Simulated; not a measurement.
All-electron atom: Es17+ in [Hg] 5f2.

Method: scalar-relativistic Kohn-Sham, PBEsol, spin-polarised, spherical densities, finite nucleus; open shells are filled with parallel spins first (spin-orbit coupling, left out, can overturn this in heavy ions); Fermi nuclear charge, rms radius 5.85 fm (estimated from 0.836 A^(1/3) + 0.57 fm); computed with a radial shooting solver on a logarithmic mesh with Libxc functionals.

Energy parts (eV):
| part | energy |
|---|---|
| total | -917026.33 |
| kinetic | 1114786.42 |
| electron-nucleus | -2325974.05 |
| Hartree | 308262.15 |
| exchange-correlation | -14100.85 |

Orbitals (lengths in bohr, moments of r in powers of bohr; <r^-3> diverges for s and p1/2; r(90%) holds 90 % of the orbital's charge):
| orbital | occ. | eigenvalue (eV) | <r^-3> | <r^2> | <r> | r(90%) |
|---|---|---|---|---|---|---|
| 1s down | 1 | -139296.3 | - | 0.0002115 | 0.01220 | 0.0228 |
| 1s up | 1 | -139296.3 | - | 0.0002115 | 0.01220 | 0.0228 |
| 2s up | 1 | -27093.06 | - | 0.003127 | 0.05116 | 0.0802 |
| 2s down | 1 | -27093.04 | - | 0.003127 | 0.05116 | 0.0802 |
| 2p up | 3 | -21953.08 | 65300 | 0.002918 | 0.04873 | 0.0799 |
| 2p down | 3 | -21953.06 | 65300 | 0.002917 | 0.04873 | 0.0799 |
| 3s up | 1 | -7260.866 | - | 0.02006 | 0.1322 | 0.195 |
| 3s down | 1 | -7260.401 | - | 0.02006 | 0.1322 | 0.195 |
| 3p up | 3 | -5857.600 | 16310 | 0.02219 | 0.1382 | 0.207 |
| 3p down | 3 | -5857.109 | 16310 | 0.02219 | 0.1382 | 0.207 |
| 3d up | 5 | -4773.109 | 1685 | 0.01860 | 0.1262 | 0.195 |
| 3d down | 5 | -4772.716 | 1685 | 0.01860 | 0.1262 | 0.195 |
| 4s up | 1 | -2181.120 | - | 0.09092 | 0.2839 | 0.406 |
| 4s down | 1 | -2180.821 | - | 0.09093 | 0.2839 | 0.406 |
| 4p up | 3 | -1723.216 | 4474 | 0.1083 | 0.3089 | 0.445 |
| 4p down | 3 | -1722.952 | 4474 | 0.1083 | 0.3089 | 0.445 |
| 4d up | 5 | -1309.948 | 428.2 | 0.1169 | 0.3190 | 0.470 |
| 4d down | 5 | -1309.648 | 428.2 | 0.1169 | 0.3190 | 0.470 |
| 4f up | 7 | -890.2778 | 98.88 | 0.1105 | 0.3086 | 0.473 |
| 4f down | 7 | -889.8212 | 98.88 | 0.1105 | 0.3085 | 0.473 |
| 5s up | 1 | -758.3996 | - | 0.3639 | 0.5710 | 0.802 |
| 5s down | 1 | -756.9621 | - | 0.3632 | 0.5705 | 0.801 |
| 5p up | 3 | -608.0877 | 1207 | 0.4578 | 0.6397 | 0.903 |
| 5p down | 3 | -606.3210 | 1211 | 0.4569 | 0.6390 | 0.902 |
| 5d up | 5 | -461.1953 | 103.4 | 0.5779 | 0.7164 | 1.02 |
| 5d down | 5 | -459.2022 | 103.7 | 0.5769 | 0.7157 | 1.02 |
| 6s up | 1 | -348.4601 | - | 1.273 | 1.072 | 1.48 |
| 6s down | 1 | -346.5751 | - | 1.277 | 1.074 | 1.48 |
| 5f up | 2 | -317.6645 | 18.52 | 0.7947 | 0.8357 | 1.22 |
| 5f down | 0 | -315.5611 | 18.56 | 0.7954 | 0.8358 | 1.23 |

The highest occupied level is 5f up at -317.66 eV. For comparison, the ionisation energy in NIST's Atomic Spectra Database is 342 eV (theoretical). In exact Kohn-Sham theory the highest level is minus the ionisation energy, but local and semilocal functionals leave it too shallow, through self-interaction and a potential that decays too fast; potentials with the right tail come closer. The electron density at the nucleus is 1.254e+07 e/bohr^3 (large components only). Spin moment in Bohr magnetons: 2.

The calculation behind this took 0.29 s (wall time) on one thread (processor not recorded).
